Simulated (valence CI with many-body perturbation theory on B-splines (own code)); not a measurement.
Values are calculated unless marked as measured or tabulated.
# Level structure of Np IV

Level of theory: valence CI with perturbative core correlation (CI+MBPT): four valence electrons over a frozen Dirac-Fock core [Rn], radial functions for each j: 8 s, 8 p, 9 d, 9 f, 6 g, 3 h, 2 i, with the one-electron correlation potential Σ1 (screened to all orders), the two-electron term Σ2, the three-electron term Σ3, Breit, model QED; the open f shell's mean field enters the energy denominators; selected single and double excitations, second order for the rest, scaled by the run's own slope (own B-spline code, finite nucleus).

Against measured spectra of neutral and singly charged lanthanides and actinides this method errs by a few hundred cm⁻¹ within a configuration and by up to about 5,000 between configurations. No measured levels were compared; by estimate terms of the open shell hold to a few per cent of their energy, and close levels can change places. Core correlation moves these levels by up to 39000 cm⁻¹, and in measured spectra 5 to 20 % of such shifts remained as error; rates that hang on mixing are uncertain with them. Among the levels kept, up to 440 cm⁻¹ of a level comes from second order outside the variational space, and about a tenth of that is noise between levels of different J, which matters for small intervals.

Levels 46 to 69 of 69, with energies above the lowest level, 5f⁴ ⁵I_4. "Leading %" is the weight of the configuration and term that name the level; weights of strongly mixed levels are sums over their largest components and can fall short. In the jj column 3d3/2^4 stands for four electrons in 3d with j = 3/2.

| No. | Configuration | Term | J | E (cm⁻¹) | Leading % | Second component | Leading jj |
| --- | --- | --- | --- | --- | --- | --- | --- |
| 46 | 5f⁴ | ³D | 1 | 29068 | 55 | 34 % 5f⁴ ³P | 5f5/2 5f7/2^3 (93 %) |
| 47 | 5f⁴ | ³G | 5 | 29640 | 39 | 24 % 5f⁴ ³I | 5f5/2 5f7/2^3 (57 %) |
| 48 | 5f⁴ | ⁵D | 4 | 29944 | 39 | 34 % 5f⁴ ³H | 5f5/2^2 5f7/2^2 (75 %) |
| 49 | 5f⁴ | ³M | 10 | 29972 | 86 | 13 % 5f⁴ ¹N | 5f5/2^2 5f7/2^2 (64 %) |
| 50 | 5f⁴ | ³F | 3 | 30533 | 62 | 18 % 5f⁴ ³D | 5f5/2 5f7/2^3 (73 %) |
| 51 | 5f⁴ | ³H | 6 | 31326 | 30 | 28 % 5f⁴ ¹I | 5f5/2 5f7/2^3 (39 %) |
| 52 | 5f⁴ | ³L | 9 | 31374 | 57 | 42 % 5f⁴ ³M | 5f5/2 5f7/2^3 (95 %) |
| 53 | 5f⁴ | ³H | 5 | 31909 | 67 | 20 % 5f⁴ ³G | 5f5/2^2 5f7/2^2 (80 %) |
| 54 | 5f⁴ | ¹G | 4 | 32740 | 39 | 30 % 5f⁴ ³H | 5f5/2 5f7/2^3 (42 %) |
| 55 | 5f⁴ | ³G | 3 | 33617 | 65 | 20 % 5f⁴ ³F | 5f5/2^2 5f7/2^2 (60 %) |
| 56 | 5f⁴ | ³G | 4 | 34014 | 48 | 31 % 5f⁴ ³F | 5f5/2^2 5f7/2^2 (44 %) |
| 57 | 5f⁴ | ³G | 5 | 34392 | 52 | 25 % 5f⁴ ³H | 5f5/2 5f7/2^3 (41 %) |
| 58 | 5f⁴ | ³K | 6 | 34541 | 41 | 22 % 5f⁴ ³I | 5f5/2^2 5f7/2^2 (40 %) |
| 59 | 5f⁴ | ¹L | 8 | 34854 | 38 | 29 % 5f⁴ ³K | 5f7/2^4 (66 %) |
| 60 | 5f⁴ | ³H | 4 | 34987 | 41 | 34 % 5f⁴ ¹G | 5f5/2^2 5f7/2^2 (46 %) |
| 61 | 5f⁴ | ¹D | 2 | 35355 | 50 | 25 % 5f⁴ ³F | 5f5/2 5f7/2^3 (61 %) |
| 62 | 5f⁴ | ¹K | 7 | 35683 | 60 | 27 % 5f⁴ ³I | 5f5/2 5f7/2^3 (79 %) |
| 63 | 5f⁴ | ³P | 0 | 35694 | 58 | 24 % 5f⁴ ⁵D | 5f5/2^2 5f7/2^2 (56 %) |
| 64 | 5f⁴ | ³F | 2 | 35763 | 53 | 34 % 5f⁴ ¹D | 5f5/2^2 5f7/2^2 (43 %) |
| 65 | 5f³6d | ⁵L° | 6 | 35801 | 70 | 23 % 5f³6d ³K° | 5f5/2^3 6d3/2 (82 %) |
| 66 | 5f⁴ | ³F | 4 | 36443 | 34 | 27 % 5f⁴ ³H | 5f5/2 5f7/2^3 (54 %) |
| 67 | 5f³6d | ⁵K° | 5 | 36512 | 61 | 30 % 5f³6d ³I° | 5f5/2^3 6d3/2 (78 %) |
| 68 | 5f⁴ | ³I | 5 | 36726 | 45 | 41 % 5f⁴ ³H | 5f5/2^2 5f7/2^2 (47 %) |
| 69 | 5f⁴ | ³H | 6 | 36728 | 46 | 35 % 5f⁴ ¹I | 5f5/2 5f7/2^3 (61 %) |

Names give the largest LS component (configuration and term), which can be under half, so a name can repeat, a term be missing and a line seem to break the LS rules; names also repeat where a configuration has a term twice.

Where two levels of one J and parity lie close, their mixing, g and order are uncertain.

Cost: the run behind this needed 13 min on one thread of Intel Xeon at 2.3 GHz. The host was shared with other jobs.
